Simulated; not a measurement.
Results of a calculation; reference values are marked as such.
Species: Th. Configuration: [Hg] 6p5.5 6d2.5 7s2 (fractional occupations, a model configuration).

Code: a radial shooting solver on a logarithmic mesh with Libxc functionals. Model: Dirac Kohn-Sham, exchange-only LDA, spin-unpolarised, spherical densities, point nucleus; open shells fill j = l - 1/2 first.

Energy parts (Ry):
total: -53026.4758
kinetic: 64318.4661
electron-nucleus: -136315.2668
Hartree: 19842.9538
exchange: -872.6289

Orbitals (lengths in bohr, moments of r in powers of bohr; r(max) is where P^2 peaks):
1s1/2: occ. 2; eigenvalue (Ry) -8065.223; r(max) 0.008442; small-component weight 1.21e-01
2s1/2: occ. 2; eigenvalue (Ry) -1493.907; r(max) 0.05019; small-component weight 2.84e-02
2p1/2: occ. 2; eigenvalue (Ry) -1439.577; r(max) 0.03602; small-component weight 2.85e-02
2p3/2: occ. 4; eigenvalue (Ry) -1187.386; r(max) 0.04470; small-component weight 2.43e-02
3s1/2: occ. 2; eigenvalue (Ry) -374.2391; r(max) 0.1415; small-component weight 9.71e-03
3p1/2: occ. 2; eigenvalue (Ry) -349.5715; r(max) 0.1312; small-component weight 9.67e-03
3p3/2: occ. 4; eigenvalue (Ry) -291.8190; r(max) 0.1485; small-component weight 8.43e-03
3d3/2: occ. 4; eigenvalue (Ry) -252.4114; r(max) 0.1144; small-component weight 8.33e-03
3d5/2: occ. 6; eigenvalue (Ry) -240.5587; r(max) 0.1190; small-component weight 8.01e-03
4s1/2: occ. 2; eigenvalue (Ry) -93.95506; r(max) 0.3155; small-component weight 3.49e-03
4p1/2: occ. 2; eigenvalue (Ry) -82.93500; r(max) 0.3117; small-component weight 3.39e-03
4p3/2: occ. 4; eigenvalue (Ry) -68.03229; r(max) 0.3457; small-component weight 2.91e-03
4d3/2: occ. 4; eigenvalue (Ry) -50.37846; r(max) 0.3338; small-component weight 2.71e-03
4d5/2: occ. 6; eigenvalue (Ry) -47.62342; r(max) 0.3438; small-component weight 2.59e-03
4f5/2: occ. 6; eigenvalue (Ry) -24.44352; r(max) 0.2939; small-component weight 2.25e-03
4f7/2: occ. 8; eigenvalue (Ry) -23.74119; r(max) 0.2982; small-component weight 2.20e-03
5s1/2: occ. 2; eigenvalue (Ry) -20.67866; r(max) 0.6604; small-component weight 1.10e-03
5p1/2: occ. 2; eigenvalue (Ry) -16.47728; r(max) 0.6814; small-component weight 1.00e-03
5p3/2: occ. 4; eigenvalue (Ry) -13.04147; r(max) 0.7539; small-component weight 8.44e-04
5d3/2: occ. 4; eigenvalue (Ry) -6.90669; r(max) 0.8221; small-component weight 6.57e-04
5d5/2: occ. 6; eigenvalue (Ry) -6.40234; r(max) 0.8465; small-component weight 6.22e-04
6s1/2: occ. 2; eigenvalue (Ry) -3.32933; r(max) 1.411; small-component weight 2.71e-04
6p1/2: occ. 2; eigenvalue (Ry) -2.11196; r(max) 1.542; small-component weight 2.17e-04
6p3/2: occ. 3.5; eigenvalue (Ry) -1.52469; r(max) 1.730; small-component weight 1.71e-04
6d3/2: occ. 2.5; eigenvalue (Ry) -0.20075; r(max) 2.370; small-component weight 6.94e-05
6d5/2: occ. 0; eigenvalue (Ry) -0.16198; r(max) 2.481; small-component weight 6.16e-05
7s1/2: occ. 2; eigenvalue (Ry) -0.27666; r(max) 3.508; small-component weight 3.73e-05

The highest occupied level is 6d3/2 at -2.731 eV. The density falls to 0.001 e/bohr^3 at r = 5.50 bohr. Summed over all electrons, <r^2> = 113.0 bohr^2, which gives a Langevin (diamagnetic) susceptibility term of -89.5 x 10^-6 cm^3/mol.

Cost: the calculation behind this took 0.22 s on one thread (processor not recorded).
